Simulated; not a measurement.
Two structures of CH$_{6}$Cl$_{2}$Si, singlet, reached by relaxing down either side of one saddle point (PBE0-D4/def2-TZVP). Energies are electronic, without zero-point energy. Computed with an electronic-structure code (basis: def2-TZVPP and def2-QZVPP); correlated methods freeze the cores. Extrapolation: Hartree–Fock as exp(−7.88 √X), correlation as X^−2.97. First:

Si1  (-0.239, -1.850, -0.467)
H2  (0.877, -1.337, 0.349)
Cl3  (0.536, -2.750, -2.127)
Cl4  (-1.281, -3.207, 0.645)
H5  (-1.169, -0.791, -0.902)
H6  (1.089, 1.454, 0.960)
C7  (0.256, 1.986, 0.500)
H8  (0.334, 3.048, 0.729)
H9  (-0.685, 1.600, 0.893)
H10  (0.285, 1.847, -0.581)
(Å)

Second:

```xyz
10
angstrom
Si -0.8655 -0.4842 -0.6636
H 2.1121 -1.1531 1.3704
Cl 0.6197 -1.2422 -1.8543
Cl -1.1235 -1.7360 0.9393
H -2.1175 -0.5101 -1.4474
H 2.6765 -0.7112 1.5792
C -0.3967 1.2010 -0.0713
H 0.5304 1.1572 0.5035
H -1.1852 1.6079 0.5661
H -0.2503 1.8708 -0.9218
```

**Question.** Which bonds change from the first to the second?

**Answer.** SiH₂Cl₂ ([Cl][SiH2][Cl]) + CH₄ → CH₄Cl₂Si ([CH3][SiH]([Cl])[Cl]) + H₂; bonds formed: Si1–C7, H2–H6; bonds broken: Si1–H2, H6–C7.

**Question.** Give the saddle point's structure and its height above each. (To be estimated.)

**Answer.** By the calculation: 3.236 eV above the first and 3.112 eV above the second (CCSD(T) at an estimated basis limit (MP2 extrapolated from triple and quadruple zeta, plus CCSD(T) − MP2 in triple zeta)).
| atom | x (Å) | y (Å) | z (Å) |
| --- | --- | --- | --- |
| Si1 | -0.2043 | -0.8597 | -0.2776 |
| H2 | 1.1781 | -0.9465 | 0.6151 |
| Cl3 | 0.9096 | -1.5568 | -1.8712 |
| Cl4 | -1.0776 | -2.0619 | 1.1571 |
| H5 | -1.4330 | -0.4915 | -1.0225 |
| H6 | 0.7973 | 0.0924 | 0.5386 |
| C7 | 0.0052 | 1.1838 | 0.2009 |
| H8 | 0.7690 | 1.7102 | 0.7902 |
| H9 | -0.9616 | 1.3406 | 0.6805 |
| H10 | 0.0175 | 1.5896 | -0.8112 |

The T1 diagnostic stays at or below 0.010. The end structure is not quite a true minimum (one mode of 28i cm⁻¹).

Labels in which every atom is bracketed show which atoms are joined, not bond orders.

For scale, one of the runs: CCSD(T)/def2-TZVPP, 241 basis functions (an equivalent command: `dft run in.yaml --threads 4`). Time: 87 s of wall clock on 4 CPU threads; the host was shared. Peak host memory: 4.3 GiB.
